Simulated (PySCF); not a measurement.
## 29Si chemical shifts

In vacuum, relativity neglected, a single conformation, one averaged value for each set of equivalent atoms. Geometry: GFN2-xTB; shieldings: GIAO PBE0/pcSseg-1; PySCF.

Shieldings were converted by a linear fit to measured shifts: 29Si: δ = 279.94 − 0.822σ (rms 8.9 ppm, 72 shifts, 25.8 ppm with the 6 outliers that the fit left out vs TMS, solution or neat liquid). A few per cent of atoms miss by over 2 rms, more outside the fitted compound classes.

Q: Give the 29Si shifts of `N#C[C@@H](F)/C=N/[SiH3]`.

A: 
```tsv
compound	environment	δ (ppm)
N#C[C@@H](F)/C=N/[SiH3]	silicon bonded to N, 3 H	-52.0
```

Q: Match the shifts -18.2, -34.2, -56.8, -68.5 ppm to `CC[C@H]([SiH3])CS(=O)(=O)Cl`, `CCS[SiH2]C(F)(F)F`, `CC(C)C[P@H](=S)C[SiH3]`, `F[SiH2]n1ccnc1`.

A: -18.2: F[SiH2]n1ccnc1 (silicon bonded to F, N, 2 H); -34.2: CCS[SiH2]C(F)(F)F (silicon bonded to C, S, 2 H); -56.8: CC[C@H]([SiH3])CS(=O)(=O)Cl (silicon bonded to C, 3 H); -68.5: CC(C)C[P@H](=S)C[SiH3] (silicon bonded to C, 3 H).

Run times: 5 timed runs behind this (PBE0/pcSseg-1 NMR shielding; inputs of 12 to 23 atoms) needed 29 s to 2.4 min of wall time each (median 46 s), on one thread of Arm Neoverse N1 or Arm Neoverse V1 (where recorded). Some hosts were shared with other jobs.
